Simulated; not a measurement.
PBE against r2SCAN for [ZnCl2]+, multiplicity 2. Each level is taken at its own relaxed geometries (where no basis is named, def2-TZVP; DFT functionals carry a dispersion term only where D3 is named).

The structure compared is the lowest at r2SCAN among those that both levels reach and that pass the checks made (modes over 15 cm⁻¹, clear bonding, no singlet with degenerate open orbitals and, where defined, T1 under 0.022 for singlets or 0.03 for open shells and <S²> within 0.1 of the pure value). Its geometry at r2SCAN:

```xyz
3

Zn     0.0000    -0.0001     0.0000
Cl     1.4313     0.3014    -1.5115
Cl    -1.4313    -0.3014     1.5115
```
Charge +1, spin multiplicity 2.

```json
[
 {"quantity": "mean Cl–Zn bond (Å)", "PBE": "2.122", "r2SCAN": "2.103", "PBE − r2SCAN": "+0.019"},
 {"quantity": "highest mode (cm⁻¹)", "PBE": "432", "r2SCAN": "441", "PBE − r2SCAN": "-9"},
 {"quantity": "harmonic zero-point energy (kcal/mol)", "PBE": "1.30", "r2SCAN": "1.33", "PBE − r2SCAN": "-0.03"}
]
```

The ab initio and DFT runs are unrestricted. Only some starts were tried; other isomers or loose complexes may lie lower. Modes are matched by rank, not by symmetry. 

r2SCAN is itself an approximate functional, so these are differences between two approximations. Differences are taken before rounding.
Like structures have the same bonds, angles within 12° and torsions within 30°; open shells and d-metal species must also agree within 0.045 Å and 12 % in the top mode, and such a diatomic may not be both longer by over 0.015 Å and stiffer by over 3 % at one level, to screen out the grossest mismatches of electronic state.
The multiplicity was held at 2; other spin states were not compared, and one may lie lower.
Bonds are judged by distance (1.2 times the sum of covalent radii, 1.32 for bridging hydrogen, 1.5 where pieces are held stiffly; atoms across a flat four-ring of two O, N, S or halogen bridges, and doubly bridged s-block atoms, are not joined).
